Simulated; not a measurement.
Reactions of ClGaH4O2Si, SMILES `[OH][Ga]([Cl])[O][SiH3]`.

Gas-phase electronic energies from the program, PBE0-D4/def2-TZVP geometries. CCSD(T)/CBS adds triple-zeta CCSD(T) − MP2 to the extrapolated MP2 energy (def2 sets, frozen cores). This one scheme is used for every species. def2 core potentials past Kr. For Ga, I, Sn outer-core shells are correlated without core-valence functions, which leaves a few kJ/mol of doubt a bond. Scalar relativity is left out up to krypton. Each species was taken in one conformer, which may not be the lowest.

```json
{"reaction": "`[OH][Ga]([Cl])[O][SiH3]` + `[NH2][Al]([SH])[Cl]` → `[OH][Ga]([SH])[O][SiH3]` + `[NH2][Al]([Cl])[Cl]`", "CCSD/CBS(def2) (kJ/mol)": "-29"}
{"reaction": "`[OH][Ga]([Cl])[O][SiH3]` + H₂O → `[OH][Ga]([OH])[O][SiH3]` + HCl", "CCSD/CBS(def2) (kJ/mol)": "59"}
{"reaction": "`[OH][Ga]([Cl])[O][SiH3]` + `FC(F)F` → `FC(F)(F)[SiH3]` + `[OH][Ga]([OH])[Cl]`", "CCSD/CBS(def2) (kJ/mol)": "135"}
{"reaction": "`[OH][Ga]([Cl])[O][SiH3]` + `ClC(Cl)I` → `[SiH3][O][Ga]([Cl])[Cl]` + `OC(Cl)I`", "CCSD/CBS(def2) (kJ/mol)": "-69"}
{"reaction": "`[OH][Ga]([Cl])[O][SiH3]` + HCl → `[SiH3][O][Ga]([Cl])[Cl]` + H₂O", "CCSD/CBS(def2) (kJ/mol)": "-57"}
{"reaction": "`[OH][Ga]([Cl])[O][SiH3]` + HCl → `[OH][Ga]([Cl])[Cl]` + `O[SiH3]`", "CCSD/CBS(def2) (kJ/mol)": "-40"}
{"reaction": "`[OH][Ga]([Cl])[O][SiH3]` + `COCN` → `NCO[SiH3]` + `C[O][Ga]([OH])[Cl]`", "CCSD/CBS(def2) (kJ/mol)": "30"}
{"reaction": "`[OH][Ga]([Cl])[O][SiH3]` + `C[N](C)[Sn][OH]` → `C[N](C)[Ga]([OH])[Cl]` + `[OH][Sn][O][SiH3]`", "CCSD/CBS(def2) (kJ/mol)": "-32"}
{"reaction": "`[OH][Ga]([Cl])[O][SiH3]` + H₂ → `[OH][GaH][Cl]` + `O[SiH3]`", "CCSD/CBS(def2) (kJ/mol)": "39"}
{"reaction": "`[OH][Ga]([Cl])[O][SiH3]` + H₂O → `[OH][Ga]([OH])[Cl]` + `O[SiH3]`", "CCSD/CBS(def2) (kJ/mol)": "17"}
```

(1) Give the CCSD(T)/CBS values in the same order. (Estimate.)

Largest T1 diagnostic: 0.017, for `C[N](C)[Sn][OH]`.

Results:

(1) Computed: -29, 59, 132, -68, -56, -40, 30, -30, 43, 17 kJ/mol.

Wall-clock times of runs on species here (2 to 13 atoms): PBE0-D4/def2-TZVP relaxation (23 runs), 0.15 s to 2.3 min each on 2 to 4 threads, plus one NVIDIA H100 GPU for 4 of the runs; PBE0-D4/def2-TZVP vibrational analysis (18 runs), 0.15 s to 4.2 min each on 2 to 4 threads. They ran on various AMD EPYC and Arm Neoverse processors (where recorded). Some hosts and some GPUs were shared with other jobs. The program was a development build.
